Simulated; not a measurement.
Start from `C[SiH]([SiH3])[SeH]` and change one atom or group to get `C[SiH](N)[SeH]`.

PBE0-D4/def2-TZVP geometries, multiplicity 1. Each molecule was computed in one conformer, which needn't be the lowest.

Scalar relativity is left out up to krypton.

```json
{"property": "LUMO energy (B3LYP/def2-TZVPP) / eV", "`C[SiH]([SiH3])[SeH]`": "-0.58"}
{"property": "HOMO–LUMO gap (B3LYP/def2-TZVPP) / eV", "`C[SiH]([SiH3])[SeH]`": "6.03"}
{"property": "HOMO–LUMO gap (PBE/def2-TZVPP) / eV", "`C[SiH]([SiH3])[SeH]`": "4.51"}
{"property": "HOMO energy (PBE/def2-TZVPP) / eV", "`C[SiH]([SiH3])[SeH]`": "-5.72"}
{"property": "LUMO energy (ωB97M-V/def2-TZVPP) / eV", "`C[SiH]([SiH3])[SeH]`": "1.35"}
{"property": "LUMO energy (PBE0/def2-TZVPP) / eV", "`C[SiH]([SiH3])[SeH]`": "-0.39"}
```

Problem. What does the change do to each property? (Best estimate.)

Solution. The calculation gave: 
```
                             property  `C[SiH](N)[SeH]`  shift
  LUMO energy (B3LYP/def2-TZVPP) / eV              0.01   0.59
HOMO–LUMO gap (B3LYP/def2-TZVPP) / eV              6.53   0.50
  HOMO–LUMO gap (PBE/def2-TZVPP) / eV              5.02   0.51
    HOMO energy (PBE/def2-TZVPP) / eV             -5.61   0.11
LUMO energy (ωB97M-V/def2-TZVPP) / eV              2.00   0.65
   LUMO energy (PBE0/def2-TZVPP) / eV              0.28   0.67
```

With PBE0 the HOMO rises by 0.07 eV and the LUMO rises by 0.67 eV, so the gap widens by about 0.60 eV. PBE moves the HOMO by 0.11 eV and ωB97M-V by 0.02 eV.

B3LYP here is the variant with VWN-RPA as its local correlation; programs differ in this.

Spin–orbit coupling is left out; it splits and shifts lone-pair levels of the heavy atoms by tenths of an eV.

Positive LUMOs are unbound, so they and the gaps depend on the basis.

Wall-clock times of runs on species here (11 to 12 atoms): PBE0-D4/def2-TZVPP single point (2 runs), 3.1 to 4.9 s each; wB97M-V/def2-TZVPP single point (2 runs), 11 to 17 s each; PBE0-D4/def2-TZVP relaxation (2 runs), 32 to 38 s each. They ran on 4 threads of Arm Neoverse V1 or Arm Neoverse V2. The hosts were shared, and the program was a development build.
